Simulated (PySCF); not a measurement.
The aim was a calculation of C4H12Ge, charge -1, doublet, at the geometry of the source list (a state made from the parent by changing its charge; the spin is typed, not shown lowest) (in this run its highest filled SCF level lies above zero, so its values depend strongly on the basis, on diffuse functions most of all) with HF/6-31G (PySCF).

Input for PySCF:
```python
from pyscf import gto, scf

mol = gto.Mole()
mol.atom = '''
    Ge    0.73830000    1.69310000    0.19690000
    C    -0.05660000   -0.13480000   -0.01790000
    C    -0.23480000   -0.76880000    1.35770000
    C     0.87540000   -0.99630000   -0.86300000
    C    -1.41360000   -0.01690000   -0.70370000
    H     1.96980000    1.67370000    1.04740000
    H     1.12640000    2.30020000   -1.12050000
    H    -0.22250000    2.64310000    0.84550000
    H    -0.66120000   -1.77000000    1.26630000
    H     0.72300000   -0.85220000    1.86990000
    H    -0.90450000   -0.16830000    1.97240000
    H     1.84840000   -1.09430000   -0.38190000
    H     1.02290000   -0.55210000   -1.84820000
    H     0.45900000   -1.99480000   -0.99710000
    H    -1.30850000    0.41750000   -1.69900000
    H    -2.08280000    0.61920000   -0.11980000
    H    -1.87860000   -0.99840000   -0.80510000
'''
mol.basis = '6-31g'
mol.charge = -1
mol.verbose = 3
mol.build()

mf = scf.UHF(mol)
mf.kernel()
mf.analyze()
```

It wrote (shortened):

```
Traceback (most recent call last):
  File "input.py", line 26, in <module>
  File "site-packages/pyscf/gto/mole.py", line 2604, in build
  File "site-packages/pyscf/gto/mole.py", line 2392, in nelec
RuntimeError: Electron number 69 and spin 0 are not consistent
Note mol.spin = 2S = Nalpha - Nbeta, not 2S+1
```

**Question.** Diagnose this run.

**Answer.** spin was left out for an open shell. The run stops with an error: `RuntimeError: Electron number 69 and spin 0 are not consistent`. Mend: spin=1.
```diff
 mol.charge = -1
+mol.spin = 1
 mol.build()
```
The mended run converges to -2233.25975 Eh.
